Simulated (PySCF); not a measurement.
Gas-phase reaction: Si(OH)3OCH3 = SiO(OH)2 + CH3OH

Energies from PySCF, thermal terms from the rigid-rotor harmonic-oscillator model, ideal gas at 1 bar. † marks an energy on the PBE0/def2-TZVP geometry and frequencies. CCSD(T) freezes the core. All species are closed-shell singlets. No R ln 2 is added for the mirror-image form of Si(OH)3OCH3. Si(OH)3OCH3, SiO(OH)2: computed as isolated molecules; such fragments, hydroxides, amides, oligomers or adducts are transient or little studied in the gas. CCSD(T) isn't extrapolated to the basis-set limit. The harmonic model lacks anharmonicity and excited electronic states, which grow with temperature; levels with a mode under 35 cm⁻¹ are left out. Internal rotation in Si(OH)3OCH3, SiO(OH)2, CH3OH is treated as a harmonic vibration of one conformer, which makes the entropy rough.

ΔH° and ΔS° at 298 K: CCSD(T)/def2-SVP† 292 kJ, 152 J/K; HF/def2-TZVP† 314 kJ, 152 J/K; M06-2X/def2-TZVP† 313 kJ, 152 J/K; PBE/def2-TZVP† 259 kJ, 152 J/K; LDA/def2-TZVP† 308 kJ, 152 J/K.

Task: With the heat capacities included, give log10 K (1 bar) at 600, 1200, 1400, 1800, 2500 K from CCSD(T)/def2-SVP†, HF/def2-TZVP†, M06-2X/def2-TZVP†, PBE/def2-TZVP†, LDA/def2-TZVP†.

Result: 
```
T (K)  CCSD(T)/def2-SVP†  HF/def2-TZVP†  M06-2X/def2-TZVP†  PBE/def2-TZVP†  LDA/def2-TZVP†
-----  -----------------  -------------  -----------------  --------------  --------------
600                -17.7          -19.6              -19.5           -14.8           -19.1
1200                -5.3           -6.3               -6.2            -3.9            -6.0
1400                -3.6           -4.4               -4.4            -2.4            -4.2
1800                -1.4           -2.0               -2.0            -0.4            -1.8
2500                 0.7            0.3                0.3             1.4             0.4
```
